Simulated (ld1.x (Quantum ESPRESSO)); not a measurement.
## radon (Rn), TM: configuration errors across variants

Rn, norm-conserving Troullier–Martins (Kleinman–Bylander form), made with ld1.x (Quantum ESPRESSO) 7.5 (revPBE, scalar-relativistic). Core [Xe] 4f14, reference 5d10 6s2 6p6. Waves: 6s (bound): rc 1.25 bohr; 5d (bound): rc 0.95 bohr; 6p (bound): rc 2.10 bohr. Local part: the p channel. Core correction: Bessel-smoothed model core inside 0.80 bohr.

All-electron excitation energies from the reference (eV): (1) 5d10 6s2 6p5 11.703; (2) 5d10 6s2 6p4 32.034; (3) 5d10 6s2 6p3 61.677; (4) 5d10 6s1 6p6 26.658; (5) 5d9 6s2 6p6 53.207; (6) 5d10 6s2 6p5.5 4.823; (7) 5d10 6s2 6p2 101.179.

Tests that are not counted but printed errors over 1 eV. “wave 6p (bound): rc 2.10 bohr becomes 6p (bound): rc 1.40 bohr”: 5d9 6s2 6p6 (solver errors, printed error -324 eV).

4 further variants failed, have other tests or another functional or relativity, and are left out.

Errors AE − PS in meV (a dash: test not solved or not reliable):

| change | (1) | (2) | (3) | (4) | (5) | (6) | (7) | bound ghosts |
| --- | --- | --- | --- | --- | --- | --- | --- | --- |
| base | -4.2 | -8.1 | -12 | -46 | -272 | -2.0 | -21 | none |
| local potential the s channel | -4.6 | -9.2 | -11 | -21 | -20 | -2.2 | -8.4 | none |
| wave 6p (bound): rc 2.10 bohr becomes 6p (bound): rc 1.40 bohr | +14 | +89 | +258 | +67 | – | +2.0 | +534 | none |
| wave 5d (bound): rc 0.95 bohr becomes 5d (bound): rc 1.04 bohr | -4.2 | -8.1 | -12 | -46 | -272 | -2.0 | -21 | none |

Q: Give the same row for: wave 6s (bound): rc 1.25 bohr becomes 6s (bound): rc 1.54 bohr.

A: -3.8, -5.8, -5.5, -8.6, -305, -1.9, -5.9; bound ghosts: none.

Cost: 5 timed runs behind this needed 1.4 to 1.6 s of wall time each (median 1.4 s), on one thread (processor not recorded).
